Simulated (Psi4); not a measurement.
Psi4 was given this input:
```
memory 2 GB

molecule {
1 1
  C     1.26954243   -0.51583496    0.42347639
  C     0.00914533    0.05602927   -0.04131588
  C    -1.26760724   -0.54379591    0.33688306
  O     0.08605670    1.08994692   -0.77297584
  H     1.18030343   -0.95387353    1.41596058
  H     1.54213088   -1.33867750   -0.24775418
  H     2.07947599    0.21060167    0.37675653
  H    -2.08929776   -0.25830725   -0.31950050
  H    -1.52117278   -0.20226655    1.34780334
  H    -1.19873495   -1.62886268    0.40901627
  H    -0.74764167    1.47342013   -1.11273667
}

set basis 3-21g

energy('fno-ccsd(t)')
print_variables()
```

Task: What MP2 correlation energy does FNO-CCSD(T)/3-21G in Psi4 1.11 give?

Result: -0.3891 Eh

Task: Give the total energy at the level FNO-CCSD(T)/3-21G.

Result: -5215.0844 eV

Task: What is the computed nuclear repulsion energy (FNO-CCSD(T)/3-21G)?

Result: 129.2228 Eh

Task: Estimate the coupled-cluster correlation energy (without the perturbative part) that FNO-CCSD(T)/3-21G returns for this input.

Result: -0.4249 Eh

Task: What number of basis functions does FNO-CCSD(T)/3-21G give?

Result: 50
